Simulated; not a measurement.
Computed with an electronic-structure code on PBE0-D4/def2-TZVP structures; ΔE is electronic, products minus reactants. CCSD(T)/CBS is the MP2 limit (def2-TZVPP, def2-QZVPP) plus CCSD(T) − MP2 in def2-TZVPP, frozen cores. DFT in def2-TZVPP. B3LYP here is the variant with VWN-RPA as its local correlation; programs differ in this. Each species was taken in one conformer, which may not be the lowest.

Reaction (redistribution): `C=[N][AlH][SiH3]` + `CNB(F)S` → `CNB(F)[SiH3]` + `C=[N][AlH][SH]`

`C=[N][AlH][SiH3]`:

```xyz
10

C     1.574    1.969   -0.201
N     1.205    0.801    0.009
Al    0.641   -0.831    0.288
Si   -1.759   -1.202   -0.002
H     1.889    2.319   -1.195
H     1.610    2.728    0.595
H     1.732   -1.901    0.701
H    -2.029   -2.231   -1.048
H    -2.391   -1.695    1.256
H    -2.470    0.044   -0.404
```

`CNB(F)S`:

```xyz
10

C    -0.861    0.848   -0.993
N    -0.554    0.069    0.184
B     0.683   -0.497    0.485
F     1.713   -0.334   -0.357
S     0.924   -1.463    2.018
H    -1.186    1.860   -0.731
H     0.031    0.931   -1.613
H    -1.647    0.379   -1.592
H    -1.320   -0.061    0.823
H     2.216   -1.732    1.777
```

`CNB(F)[SiH3]`:

Z-matrix (Å, degrees):
```
C
N 1 1.443
H 1 1.094 2 111.5
H 1 1.089 2 109.6 3 119.5
H 1 1.094 2 111.4 3 -121.0
B 2 1.390 1 128.7 3 -119.3
H 2 1.011 1 114.5 3 60.6
Si 6 2.032 2 126.8 1 -0.0
F 6 1.349 2 116.6 1 180.0
H 8 1.490 6 109.9 2 -120.1
H 8 1.490 6 109.9 2 121.6
H 8 1.490 6 113.8 2 0.7
```

`C=[N][AlH][SH]`:

```xyz
8

C     1.113   -0.983    1.361
N     0.352   -0.320    0.637
Al   -0.716    0.619   -0.371
S    -0.443    0.440   -2.531
H     2.077   -0.592    1.722
H     0.875   -2.007    1.689
H    -1.814    1.542    0.274
H    -1.444    1.301   -2.781
```

```csv
level,ΔE (kcal/mol),difference from CCSD(T)/CBS
r2SCAN-D4,-5.7,1.3
PBE0-D4,-5.2,1.8
ωB97X-V,-6.5,0.5
B2PLYP,-6.7,0.3
PBE,-4.5,2.5
r2SCAN,-5.7,1.3
B3LYP,-6.2,0.8
HF/def2-TZVPP,-7.2,-0.2
MP2/def2-TZVPP,-7.2,-0.2
CCSD/def2-TZVPP,-6.6,0.4
CCSD(T)/def2-TZVPP,-6.4,0.6
HF/def2-QZVPP,-7.3,-0.3
MP2/def2-QZVPP,-7.6,-0.6
SCS-MP2/def2-QZVPP,-7.6,-0.6
HF/CBS(def2),-7.3,-0.3
MP2/CBS(def2),-7.8,-0.8
CCSD(T)/CBS,-7.0,0
```

Largest T1 diagnostic among the species: 0.015.

CCSD(T)/CBS has its own doubt, a few kJ/mol and more with outer-core shells, so smaller differences from it don't rank the levels.

Wall-clock times of runs on species here (8 to 12 atoms): PBE0-D4/def2-TZVPP single point (4 runs), 1.9 to 2.9 s each on 2 to 4 threads; r2SCAN-D4/def2-TZVPP single point (4 runs), 3 to 4.3 s each on 2 to 4 threads; wB97X-V/def2-TZVPP single point (4 runs), 5.5 to 7.5 s each on 2 to 4 threads; PBE0-D4/def2-TZVP relaxation (4 runs), 17 s to 3.9 min each on 2 to 4 threads; CCSD(T)/def2-TZVPP single point (4 runs), 42 s to 2.9 min each on 2 to 4 threads; PBE0-D4/def2-TZVP vibrational analysis (2 runs), 87 s to 2.1 min each on 2 threads. They ran on various AMD EPYC, Arm Neoverse and Intel Xeon processors. The hosts were shared, and the program was a development build.
